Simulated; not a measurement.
The numbers below are computed, except where a source is named.
All-electron atom: the nickel ion Ni4+ in [Ar] 3d6. Code: a radial shooting solver on a logarithmic mesh with Libxc functionals. Model: non-relativistic Kohn-Sham, BLYP, spin-polarised, spherical densities, point nucleus; open shells are filled with parallel spins first.

Radial electron density D(r) = 4 pi r^2 rho(r):

r (bohr),D(r) (e/bohr),spin D(r)
0.00323,1.636,-0.0000966
0.003642,2.033,-0.000120
0.004107,2.518,-0.000149
0.00463,3.108,-0.000183
0.005179,3.771,-0.000222
0.005839,4.620,-0.000272
0.006584,5.633,-0.000332
0.007423,6.832,-0.000402
0.00837,8.238,-0.000485
0.009437,9.866,-0.000580
0.01056,11.60,-0.000681
0.0119,13.68,-0.000802
0.01342,15.98,-0.000936
0.01513,18.47,-0.00108
0.01706,21.09,-0.00123
0.01923,23.77,-0.00138
0.02151,26.23,-0.00152
0.02426,28.68,-0.00166
0.02735,30.81,-0.00178
0.03083,32.44,-0.00186
0.03477,33.45,-0.00189
0.03889,33.73,-0.00184
0.04384,33.31,-0.00167
0.04943,32.23,-0.00126
0.05574,30.67,-0.000443
0.06284,28.98,0.00116
0.07085,27.54,0.00424
0.07925,26.80,0.00948
0.08936,26.98,0.0195
0.1007,28.31,0.0373
0.1136,30.66,0.0677
0.1281,33.56,0.118
0.1444,36.29,0.197
0.1615,37.95,0.309
0.1821,38.09,0.483
0.2053,36.16,0.729
0.2315,32.33,1.06
0.261,27.32,1.49
0.292,22.55,1.97
0.3292,18.45,2.55
0.3712,16.19,3.19
0.4185,15.94,3.81
0.4718,17.17,4.34
0.532,18.85,4.70
0.595,19.84,4.82
0.6709,19.60,4.69
0.7564,17.82,4.31
0.8529,14.87,3.73
0.9616,11.38,3.04
1.084,7.999,2.32
1.213,5.336,1.70
1.367,3.193,1.14
1.542,1.760,0.698
1.738,0.8927,0.391
1.96,0.4154,0.197
2.21,0.1756,0.0882
2.472,0.07111,0.0367
2.787,0.02365,0.0123
3.142,0.006668,0.00340

D(r) has 3 maxima, at r = 0.0386, 0.174, 0.619 bohr, and minima at 0.0825, 0.399 bohr, inside which lie 2.11, 10.78 electrons.

Run time: the run behind this took 0.11 s (wall time) on one thread (processor not recorded).
